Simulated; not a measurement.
Calculated with an electronic-structure code (gas phase, PBE0-D4/def2-TZVP geometries, no zero-point term in ΔE). CCSD(T)/CBS is the MP2 limit (def2-TZVPP, def2-QZVPP) plus CCSD(T) − MP2 in def2-TZVPP, frozen cores. This one scheme is used for every species. DFT in def2-TZVPP. B3LYP here is the variant with VWN-RPA as its local correlation; programs differ in this. One conformer a species, not always the lowest.

`CC(O)(F)[SiH2]F` + `BO` → `BO[SiH2]F` + `CC(O)F`  (ligand exchange at the Si–C bond)

CCSD(T)/CBS gives -132.4 kJ/mol.

**Question.** Another level gave -135.9 kJ/mol. Which?
A. B2PLYP/def2-TZVPP
B. B3LYP-D4/def2-TZVPP
C. PBE/def2-TZVPP
D. HF/def2-TZVPP

**Answer.** A. B2PLYP -135.9, B3LYP-D4 -128.3, PBE -115.1, HF/def2-TZVPP -162.4 kJ/mol.

Largest T1 diagnostic among the species: 0.014.

The D4 term adds +5.9 kJ/mol with B3LYP and +3.3 kJ/mol with PBE0; it sums over pairs of atoms, weighted by their polarisabilities, and B3LYP, whose exchange is more repulsive, gets the larger term. In def2-TZVPP, CCSD(T) changes the Hartree–Fock value by +29.9 kJ/mol (the triples alone add +4.7 kJ/mol) and MP2 changes it by +26.6 kJ/mol. From PBE to PBE0 (25 % exact exchange), in def2-TZVPP and without D4, ΔE moves by −10.6 kJ/mol.

CCSD(T)/CBS has its own doubt, a few kJ/mol and more with outer-core shells, so smaller differences from it don't rank the levels.

Wall times of runs on species here (5 to 12 atoms): PBE0-D4/def2-TZVPP single point (4 runs), 0.65 to 10 s each; CCSD(T)/def2-TZVPP single point (4 runs), 2.5 s to 6.9 min each. They ran on 2 to 4 threads of various Arm Neoverse and Intel Xeon processors (where recorded). Some hosts were shared, so the times are rough. The program was a development build.
